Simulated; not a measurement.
Consider the ligand exchange at the In–C bond: `N[CH2][InH2]` + `CCO` → `CC[O][InH2]` + CH₃NH₂.

Calculated with an electronic-structure code (gas phase, PBE0-D4/def2-TZVP geometries, no zero-point term in ΔE). CCSD(T)/CBS adds triple-zeta CCSD(T) − MP2 to the extrapolated MP2 energy (def2 sets, frozen cores). Functionals use def2-TZVPP. B3LYP here is the variant with VWN-RPA as its local correlation; programs differ in this. Elements past krypton have def2 core potentials. For In outer-core shells are correlated without core-valence functions, which leaves a few kJ/mol of doubt a bond. One conformer a species, not always the lowest.

```tsv
level	ΔE (kJ/mol)
PBE-D4	-68.9
B97M-V	-80.7
PBE0-D4	-64.2
B3LYP-D4	-73.2
HF/def2-SVP	-72.8
HF/def2-TZVPP	-70.9
SCS-MP2/def2-TZVPP	-70.0
MP2/def2-QZVPP	-71.0
```

(1) What does CCSD(T)/CBS give? (Estimate.)

(2) What do rigid-rotor, harmonic-oscillator terms from PBE0-D4/def2-TZVP frequencies (298.15 K, 1 bar) make of the CCSD(T)/CBS value? (An estimate is asked.)

Largest T1 diagnostic among the species: 0.016.

## Answers

(1) The calculation gave: -72.8 kJ/mol. The listed levels differ from it by 3.9, -7.9, 8.6, -0.4, 0.0, 1.9, 2.8, 1.8 kJ/mol.

(2) The calculation gave: ΔZPE = +1.3 kJ/mol, ΔH = -71.5 kJ/mol, ΔS = -2 J/(mol·K), ΔG = -71.0 kJ/mol. Modes under 50 cm⁻¹ make the entropy rough.

From BLYP to BHLYP (50 % exact exchange), in def2-TZVPP and without D4, ΔE moves by +4.7 kJ/mol. At CCSD(T), def2-SVP lies −5.4 kJ/mol from the extrapolated value and def2-TZVPP +4.9 kJ/mol.

CCSD(T)/CBS has its own doubt, a few kJ/mol and more with outer-core shells, so smaller differences from it don't rank the levels.

Wall times of runs on species here (7 to 11 atoms): PBE-D4/def2-TZVPP single point (4 runs), 1.1 to 3.6 s each on 2 threads; B3LYP-D4/def2-TZVPP single point (4 runs), 1.5 to 7.5 s each on 2 threads; CCSD(T)/def2-QZVPP single point, 17 s on one NVIDIA H100 GPU, with 2 threads; PBE0-D4/def2-TZVP vibrational analysis (4 runs), 25 s to 5.3 min each on 2 threads. The processor was AMD EPYC 7R13 (where recorded). Some hosts and some GPUs were shared, so the times are rough. The program was a development build.
